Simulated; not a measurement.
Stepwise reaction of `CC1=CC(C(F)(F)F)=[O+][Ti-]([OH])([OH])([OH])[O]1` with hydrogen fluoride, as a gas-phase model of exchange steps in deposition or etching. ΔE in kJ/mol.

Computed with an electronic-structure code on PBE0-D4/def2-TZVP structures; ΔE is electronic, products minus reactants. CBS: MP2 limit from def2 TZ/QZ plus the TZ coupled-cluster correction, frozen cores. This one scheme is used for every species. DFT in def2-TZVPP. B3LYP here is the variant with VWN-RPA as its local correlation; programs differ in this. For Ti outer-core shells are correlated without core-valence functions, which leaves a few kJ/mol of doubt a bond. Scalar relativity is left out up to krypton. One conformer a species, not always the lowest.

```json
{"step": "2", "reaction": "`CC1=CC(C(F)(F)F)=[O+][Ti-]([OH])([OH])([F])[O]1` + H–F → `CC1=CC(C(F)(F)F)=[O+][Ti-]([OH])([F])([F])[O]1` + H₂O", "PBE-D4": "-47.8", "B3LYP-D4": "-47.8", "ωB97M-V": "-49.6", "CCSD(T)/CBS": "-42.6"}
{"step": "3", "reaction": "`CC1=CC(C(F)(F)F)=[O+][Ti-]([OH])([F])([F])[O]1` + H–F → `CC1=CC(C(F)(F)F)=[O+][Ti-]([F])([F])([F])[O]1` + H₂O", "PBE-D4": "-47.3", "B3LYP-D4": "-45.4", "ωB97M-V": "-46.4", "CCSD(T)/CBS": "-39.5"}
```

Give the row of step 1, `CC1=CC(C(F)(F)F)=[O+][Ti-]([OH])([OH])([OH])[O]1` + H–F → `CC1=CC(C(F)(F)F)=[O+][Ti-]([OH])([OH])([F])[O]1` + H₂O. (Best estimate.)

The calculation gave: 
```
step                                                                                                            reaction  PBE-D4  B3LYP-D4  ωB97M-V  CCSD(T)/CBS
   1  `CC1=CC(C(F)(F)F)=[O+][Ti-]([OH])([OH])([OH])[O]1` + H–F → `CC1=CC(C(F)(F)F)=[O+][Ti-]([OH])([OH])([F])[O]1` + H₂O   -51.5     -49.4    -50.2        -42.3
```

By hand: ΔE of the 3 steps together at CCSD(T)/CBS.

(-42.3) + (-42.6) + (-39.5) = -124.4 kJ/mol, or -41.5 kJ/mol a step.

In ΔE the steps differ by no more than 3.1 kJ/mol. All are downhill at CCSD(T)/CBS. PBE-D4 differs from CCSD(T)/CBS by -9.2 to -5.2 kJ/mol a step. Isolated molecules leave out the surface, adducts and barriers. Largest T1 diagnostic: 0.021.

Wall times of runs on species here (2 to 21 atoms): PBE0-D4/def2-TZVP vibrational analysis (2 runs), 0.8 to 1.2 s each on 2 threads; PBE-D4/def2-TZVPP single point (6 runs), 0.2 to 3 s each on 2 to 11 threads, plus one NVIDIA H100 GPU for 4 of the runs; wB97M-V/def2-TZVPP single point (6 runs), 0.55 to 4.6 s each on 2 to 11 threads, plus one NVIDIA H100 GPU for 4 of the runs; CCSD(T)/def2-TZVPP single point (6 runs), 0.25 s to 1.9 min each on 2 to 11 threads, plus one NVIDIA H100 GPU for 4 of the runs. The processor was AMD EPYC 7R13 (where recorded). Some hosts were shared with other jobs. The program was a development build.
